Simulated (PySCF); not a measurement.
HF₂O (SMILES F[OH+]F), charge +1, singlet, geometry from GFN2-xTB; DF-PBE0/6-311++G** (PySCF).

Here is a job for PySCF.
```python
from pyscf import gto, scf, dft
import numpy

mol = gto.M(
    atom='''
F    -0.021022    1.090998   -0.294972
O     0.159189    0.002840    0.494662
F    -0.050006   -1.095741   -0.273088
H    -0.634258    0.019968    1.155242
''',
    basis='unc-6-311++g**',
    charge=1,
    spin=0,
    verbose=4,
)
print('smallest overlap eigenvalue', numpy.linalg.eigvalsh(mol.intor('int1e_ovlp'))[0])

mf = dft.RKS(mol)
mf.xc = 'pbe0'
mf = mf.density_fit(auxbasis='def2-universal-jkfit')
mf.kernel()
```

Problem. What does PySCF print? Leave out banner, timings and long lists.

Solution. 
```
PySCF version 2.14.0

[INPUT] verbose = 4
[INPUT] num. atoms = 4
[INPUT] num. electrons = 26
[INPUT] charge = 1
[INPUT] spin (= nelec alpha-beta = 2S) = 0
[INPUT] symmetry False subgroup None
[INPUT] Mole.unit = angstrom
[INPUT] Symbol           X                Y                Z      unit          X                Y                Z       unit  Magmom
[INPUT]  1 F     -0.021022000000   1.090998000000  -0.294972000000 AA   -0.039725822591   2.061687422448  -0.557416294415 Bohr   0.0
[INPUT]  2 O      0.159189000000   0.002840000000   0.494662000000 AA    0.300823612043   0.005366822194   0.934775704230 Bohr   0.0
[INPUT]  3 F     -0.050006000000  -1.095741000000  -0.273088000000 AA   -0.094497644585  -2.070650393457  -0.516061527905 Bohr   0.0
[INPUT]  4 H     -0.634258000000   0.019968000000   1.155242000000 AA   -1.198573912314   0.037734051255   2.183090987595 Bohr   0.0

nuclear repulsion = 84.8758523948497
number of shells = 64
number of NR pGTOs = 114
number of NR cGTOs = 114
basis = unc-6-311++g**
ecp = {}
smallest overlap eigenvalue 0.00030757151814719906

******** <class 'pyscf.df.df_jk.DFRKS'> ********
method = DFRKS
initial guess = minao
damping factor = 0
level_shift factor = 0
DIIS = <class 'pyscf.scf.diis.CDIIS'>
diis_start_cycle = 1
diis_space = 8
diis_damp = 0
SCF conv_tol = 1e-09
SCF conv_tol_grad = None
SCF max_cycles = 50
direct_scf = False
XC library pyscf.dft.libxc version 7.1.2
    S. Lehtola, C. Steigemann, M. J. T. Oliveira, and M. A. L. Marques,  SoftwareX 7, 1–5 (2018)
XC functionals = pbe0
    C. Adamo and V. Barone,  J. Chem. Phys. 110, 6158 (1999)
    M. Ernzerhof and G. E. Scuseria,  J. Chem. Phys. 110, 5029 (1999)
radial grids:
    Treutler-Ahlrichs [JCP 102, 346 (1995); DOI:10.1063/1.469408] (M4) radial grids

becke partition: Becke, JCP 88, 2547 (1988); DOI:10.1063/1.454033
pruning grids: <function nwchem_prune>
grids dens level: 3
symmetrized grids: False
atomic radii adjust function: <function treutler_atomic_radii_adjust>
small_rho_cutoff = 0
Set gradient conv threshold to 3.16228e-05
Initial guess from minao.
tot grids = 52416
******** <class 'pyscf.df.df.DF'> ********
auxbasis = def2-universal-jkfit
init E= -275.49163398487
  HOMO = -0.375210129428464  LUMO = -0.112743340857293  gap/eV = 7.14209
cycle= 1 E= -274.505829799411  delta_E= 0.986  |g|= 0.913  |ddm|= 1.91
  HOMO = -0.780647235268806  LUMO = -0.536505103852113  gap/eV = 6.64345
cycle= 2 E= -274.183462217445  delta_E= 0.322  |g|= 1.79  |ddm|= 1.25
  HOMO = -0.771996936592764  LUMO = -0.465309008313312  gap/eV = 8.34540
cycle= 3 E= -274.653935932199  delta_E= -0.47  |g|= 0.157  |ddm|= 0.725
  HOMO = -0.738134426963498  LUMO = -0.420666800924096  gap/eV = 8.63873
cycle= 4 E= -274.656382980111  delta_E= -0.00245  |g|= 0.0668  |ddm|= 0.0897
  HOMO = -0.744784849763484  LUMO = -0.426180458283834  gap/eV = 8.66967
cycle= 5 E= -274.65696063737  delta_E= -0.000578  |g|= 0.0071  |ddm|= 0.0344
  HOMO = -0.743460625865108  LUMO = -0.424722949570207  gap/eV = 8.67329
cycle= 6 E= -274.656968118948  delta_E= -7.48e-06  |g|= 0.00112  |ddm|= 0.00601
  HOMO = -0.743610091743523  LUMO = -0.424882215279013  gap/eV = 8.67303
cycle= 7 E= -274.656968407823  delta_E= -2.89e-07  |g|= 0.00024  |ddm|= 0.00108
  HOMO = -0.743620777512611  LUMO = -0.42488566105326  gap/eV = 8.67322
cycle= 8 E= -274.656968421862  delta_E= -1.4e-08  |g|= 3.41e-05  |ddm|= 0.000308
  HOMO = -0.743620458170014  LUMO = -0.424884597743684  gap/eV = 8.67324
cycle= 9 E= -274.65696842217  delta_E= -3.08e-10  |g|= 8.08e-06  |ddm|= 4.87e-05
  HOMO = -0.743619811206038  LUMO = -0.424883771151958  gap/eV = 8.67325
Extra cycle  E= -274.656968422179  delta_E= -9.27e-12  |g|= 7.87e-06  |ddm|= 1.35e-05
converged SCF energy = -274.656968422179
```
